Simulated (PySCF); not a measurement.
Simulated outer-valence photoelectron spectrum of `CC#CBN`. Theory: EOM-IP-CCSD/aug-cc-pVDZ in PySCF, restricted Hartree–Fock reference, 5 core orbitals frozen, non-relativistic, gas phase, PBE0-D3(BJ)/def2-SVP geometry.

Each root has a Gaussian of 0.6 eV full width with its one-hole share as area; cross sections and vibrations are left out, and the highest printed point is 100.

| ionisation energy (eV) | intensity |
| --- | --- |
| 9.0 | 1 |
| 9.2 | 10 |
| 9.4 | 39 |
| 9.6 | 81 |
| 9.8 | 94 |
| 10.0 | 59 |
| 10.2 | 20 |
| 10.4 | 4 |
| 10.6 | 2 |
| 10.8 | 8 |
| 11.0 | 25 |
| 11.2 | 45 |
| 11.4 | 43 |
| 11.6 | 22 |
| 11.8 | 8 |
| 12.0 | 11 |
| 12.2 | 30 |
| 12.4 | 47 |
| 12.6 | 39 |
| 12.8 | 18 |
| 13.0 | 4 |
| 13.2 | 1 |
| 13.4 | 0 |
| 13.6 | 0 |
| 13.8 | 3 |
| 14.0 | 15 |
| 14.2 | 38 |
| 14.4 | 60 |
| 14.6 | 80 |
| 14.8 | 100 |
| 15.0 | 92 |
| 15.2 | 54 |
| 15.4 | 31 |
| 15.6 | 40 |
| 15.8 | 47 |
| 16.0 | 31 |
| 16.2 | 11 |
| 16.4 | 2 |
| 16.6 | 0 |

Where are the maxima, and how many lines lie under the curve?

5 maxima, at 9.7, 11.3, 12.4, 14.9 and 15.8 eV, from 8 lines. At this width some lines have no maximum of their own.

List the lines with their holes.

```csv
E (eV),leading hole (HF orbital),area,Koopmans (eV)
9.71,HOMO-1,0.96,9.98
9.78,HOMO,0.96,9.95
11.28,HOMO-2,0.94,12.17
12.44,HOMO-3,0.95,13.53
14.39,HOMO-6,0.94,16.16
14.89,HOMO-5,0.95,15.94
14.92,HOMO-4,0.95,15.93
15.77,HOMO-7,0.93,17.56
```

The widest gap, 1.95 eV, lies between 12.44 and 14.39 eV. Only orbitals with −ε under 21 eV, eight at most, were ionised, so the high end of the curve may lack lines.

Conformer computed: `[CH3:1][C:2]#[C:3][BH:4][NH2:5]`: H–N5–B4–C3 180°, H–N5–B4–C3 0°.

Time and hardware: the PySCF run behind this (11 atoms in its input) took 6 min of wall time on one thread of Arm Neoverse V2, with a peak memory of 3 GiB. The host was shared with other jobs.
